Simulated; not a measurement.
Trial structure: [W(O)2Cl2]+ (intended: bonds W1–O2, W1–O3, W1–Cl4, W1–Cl5), positions of O2 and Cl5 exchanged.

```xyz
5

W      0.1430    -0.0304     0.0491
O     -1.5050    -1.4346     0.0419
O      0.6371     0.2266     1.6293
Cl    -0.6260     1.8365    -0.7563
Cl     1.3509    -0.5980    -0.9639
```
Charge +1, spin multiplicity 2.

Level of theory: PBE0/def2-TZVP with def2 ECPs, unrestricted.

After 10 energy evaluations the energy has fallen by 8.24 eV and the intended bonds are there. The end point (Cs): minimum.

Final geometry:
```xyz
5

W     -0.0049    -0.0071     0.0169
O     -1.3108    -1.2002     0.1962
O      0.4418     0.1158     1.6546
Cl    -0.7784     1.9107    -0.7048
Cl     1.6523    -0.8190    -1.1628
```

At the end point <S²> = 0.80. Spin–orbit coupling is left out, which matters for heavy atoms. The multiplicity was held at 2; other spin states were not compared, and one may lie lower. Bonds are judged by distance (1.2 times the sum of covalent radii, 1.32 for bridging hydrogen, 1.5 where pieces are held stiffly; atoms across a flat four-ring of two O, N, S or halogen bridges, and doubly bridged s-block atoms, are not joined).
